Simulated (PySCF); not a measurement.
C2H8GeO, SMILES C[CH2][GeH2][OH]. Atoms are numbered in the order given.

```xyz
12

Ge     0.5274     0.4098     0.1792
O      1.3398    -1.1590    -0.2237
C     -1.3061     0.4027    -0.5487
C     -2.1197    -0.8076    -0.0814
H      1.4245     1.4783    -0.4948
H      0.4974     0.5925     1.7310
H      1.0455    -1.8608     0.3844
H     -1.2141     0.4183    -1.6551
H     -1.7917     1.3586    -0.2566
H     -2.2541    -0.8124     1.0208
H     -3.1322    -0.8290    -0.5351
H     -1.6142    -1.7563    -0.3581
```

Geometry optimised at PBE-D3(BJ)/def2-SVP. The structure was generated by enumeration, and PubChem lists no compound with its InChIKey, so it may never have been made. One conformer was computed; it need not be the lowest.

Two levels are set side by side: PBE/pcSseg-1 (PySCF) and B3LYP/pcSseg-1 (PySCF). GIAO shifts against GeH4 (⁷³Ge), H2O (¹⁷O), TMS (¹H), TMS (¹³C) at the same level; non-relativistic, no solvent, atoms listed together averaged. Differences are taken from unrounded values.

| quantity | PBE |
|---|---|
| δ(⁷³Ge) of Ge1 (ppm) | 353.4 |
| δ(¹⁷O) of O2 (ppm) | 12.7 |
| δ(¹³C) of C3 (ppm) | 20.4 |
| δ(¹³C) of C4 (ppm) | 13.8 |
| δ(¹H) of H5, H6 (ppm) | 5.73 |
| δ(¹H) of H7 (ppm) | 0.50 |

Q: These are the PBE values. What does B3LYP give? (An estimate is asked for; the answer gives what the named calculation found.)

A: 
```json
[
 {"quantity": "δ(⁷³Ge) of Ge1 (ppm)", "B3LYP": "331.9", "PBE minus B3LYP": "21.6"},
 {"quantity": "δ(¹⁷O) of O2 (ppm)", "B3LYP": "5.9", "PBE minus B3LYP": "6.9"},
 {"quantity": "δ(¹³C) of C3 (ppm)", "B3LYP": "19.5", "PBE minus B3LYP": "0.9"},
 {"quantity": "δ(¹³C) of C4 (ppm)", "B3LYP": "14.1", "PBE minus B3LYP": "-0.3"},
 {"quantity": "δ(¹H) of H5, H6 (ppm)", "B3LYP": "5.52", "PBE minus B3LYP": "0.21"},
 {"quantity": "δ(¹H) of H7 (ppm)", "B3LYP": "0.54", "PBE minus B3LYP": "-0.04"}
]
```

Rough cost on one machine, each run with all the roots and properties that it gave: B3LYP against PBE within a factor of 2.
